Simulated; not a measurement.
Reactions of `[SiH3][O][Ge][O][SiH3]`.

Calculated with an electronic-structure code (gas phase, PBE0-D4/def2-TZVP geometries, no zero-point term in ΔE). CBS: MP2 limit from def2 TZ/QZ plus the TZ coupled-cluster correction, frozen cores. This one scheme is used for every species. DFT in def2-TZVPP. def2 core potentials past Kr. For Br, Ge, Sn outer-core shells are correlated without core-valence functions, which leaves a few kJ/mol of doubt a bond. Scalar relativity is left out up to krypton. One conformer a species, not always the lowest.

```csv
reaction,PBE-D4 (kJ/mol),ωB97M-V (kJ/mol),CCSD/CBS(def2) (kJ/mol)
`[SiH3][O][Ge][O][SiH3]` + `O[SiH](O)Br` → `O[SiH](Br)O[SiH3]` + `[OH][Ge][O][SiH3]`,-5,-6,-7
`[SiH3][O][Ge][O][SiH3]` + `[SiH3]OBCl` → `[SiH3][O][Ge][Cl]` + `[SiH3]OBO[SiH3]`,-68,-69,-68
`[SiH3][O][Ge][O][SiH3]` + `CO[SiH2]S` → `CO[SiH]([SiH3])S` + `[OH][Ge][O][SiH3]`,61,91,94
`[SiH3][O][Ge][O][SiH3]` + `C[O][SnH]([OH])[Cl]` → `C[O][SnH]([Cl])[O][SiH3]` + `[OH][Ge][O][SiH3]`,-6,-8,-9
`[SiH3][O][Ge][O][SiH3]` + `O[SiH](Cl)Cl` → `[SiH3]O[SiH](Cl)Cl` + `[OH][Ge][O][SiH3]`,-5,-6,-7
`[SiH3][O][Ge][O][SiH3]` + `CCBS` → `CCBS[SiH3]` + `[OH][Ge][O][SiH3]`,34,47,50
`[SiH3][O][Ge][O][SiH3]` + `OC(F)[SiH3]` → `FC([SiH3])O[SiH3]` + `[OH][Ge][O][SiH3]`,14,15,17
`[SiH3][O][Ge][O][SiH3]` + `C=C=C(O)Cl` → `C=C=C(Cl)O[SiH3]` + `[OH][Ge][O][SiH3]`,12,13,15
`[SiH3][O][Ge][O][SiH3]` + `NB(O)O[SiH3]` → `NB(O[SiH3])O[SiH3]` + `[OH][Ge][O][SiH3]`,6,8,10
`[SiH3][O][Ge][O][SiH3]` + `[NH2][Sn][OH]` → `[NH2][Sn][O][SiH3]` + `[OH][Ge][O][SiH3]`,-12,-12,-12
```

Give the CCSD(T)/CBS values in the same order. (Best estimate.)

The program gave: -7, -66, 90, -9, -6, 47, 16, 14, 10, -13 kJ/mol.

Largest T1 diagnostic: 0.017, for `[NH2][Sn][OH]`.

Wall times of runs on species here (6 to 14 atoms): PBE-D4/def2-TZVPP single point (23 runs), 0.95 to 14 s each on 2 to 4 threads, plus one NVIDIA H100 GPU for 3 of the runs; PBE0-D4/def2-TZVP vibrational analysis (18 runs), 26 s to 10 min each on 2 to 4 threads, plus one NVIDIA H100 GPU for 2 of the runs. They ran on various AMD EPYC, Arm Neoverse and Intel Xeon processors (where recorded). Some hosts and some GPUs were shared, and the program was a development build.
